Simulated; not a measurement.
A nudged elastic band was laid between two geometries of Cl3H4N2Ta + H2 (12 atoms, charge 0, multiplicity 1).

These are results of RKS revPBE-D4/def2-SVP, not measurements.

| Property | Result |
| --- | --- |
| movable images | 7 |
| climbing image | yes |
| spring | 5.0 eV/Å² |
| optimiser | quadratic models (default) |
| start path | through a guess of the saddle point |
| force threshold | 0.05 eV/Å |
| iteration limit | 60 |
| end points | relaxed |

Image 0:

```xyz
12
Properties=species:S:1:pos:R:3
Ta 0.014 0.472 0.054
N 1.924 0.235 -0.232
H 2.622 -0.026 0.471
H 2.354 0.334 -1.160
N -0.263 0.147 2.000
H -0.602 -0.741 2.385
H -0.351 0.899 2.693
Cl -0.998 0.997 -2.014
Cl -0.072 2.757 0.680
Cl -0.749 -1.769 -0.155
H 1.938 -3.081 -0.646
H 2.671 -3.289 -0.740
```

Image 8:

```xyz
12
Properties=species:S:1:pos:R:3
Ta -0.131 -0.173 -0.037
N 2.226 -0.157 -0.339
H 2.698 -0.233 0.572
H 2.570 0.706 -0.784
N 0.063 -0.462 1.919
H 0.281 -1.316 2.439
H -0.236 0.279 2.570
Cl 0.004 -0.910 -2.297
Cl 0.421 2.142 0.099
Cl -2.467 -0.185 -0.072
H 0.531 -1.803 0.179
H 2.530 -0.954 -0.913
```

Problem. Which bonds break or form, and what moves?

Solution. Bonds broken: H11–H12. Bonds formed: Ta1–H11, N2–H12. Cl3H4N2Ta + H2 becomes Cl3H6N2Ta.

Problem. What energy profile does the band end with?

Solution. It converged. The highest image is number 5 of 0 to 8, 23.0 kcal/mol above the first end and 25.8 kcal/mol above the last; the last end lies 2.8 kcal/mol below the first. A vibrational analysis at the climbing image gives one clearly imaginary mode, 1128i cm⁻¹: a first-order saddle point. The orbitals stay closed-shell, which can raise the energy where a bond breaks towards radicals; this wasn't checked here.

```
image  path coordinate (Å)  energy (kcal/mol)  H11–H12 (Å)  Ta1–H11 (Å)  N2–H12 (Å)
    0                 0.00                0.0         0.77         4.10        3.64
    1                 1.11                0.3         0.77         3.91        3.56
    2                 2.22                1.8         0.76         3.70        3.12
    3                 3.34                3.6         0.76         3.33        2.89
    4                 4.45                6.7         0.77         2.51        2.36
    5                 5.56               23.0         1.06         1.95        1.35
    6                 6.98                6.1         1.97         1.79        1.03
    7                 8.41               -0.1         2.31         1.78        1.03
    8                 9.83               -2.8         2.43         1.77        1.03
```

Problem. What is the geometry of the highest image?

Solution. 
```xyz
12
Properties=species:S:1:pos:R:3
Ta -0.016 -0.099 -0.107
N 2.141 0.002 -0.038
H 2.728 -0.115 0.794
H 2.693 0.289 -0.853
N 0.365 -0.219 1.840
H -0.390 -0.534 2.462
H 1.180 0.048 2.399
Cl 0.509 0.210 -2.410
Cl -1.261 1.903 -0.076
Cl -1.902 -1.478 0.038
H 0.796 -1.847 -0.417
H 1.646 -1.224 -0.295
```

Problem. What are the harmonic wavenumbers there?

Solution. 1128i, 68, 98, 131, 146, 172, 187, 309, 342, 343, 360, 378, 437, 499, 548, 577, 615, 639, 685, 710, 1054, 1379, 1452, 1483, 1665, 1779, 3445, 3449, 3556, 3566 cm⁻¹.

The run took 7.9 min on 4 threads of Arm Neoverse V1 (shared host), peak memory 0.25 GiB.
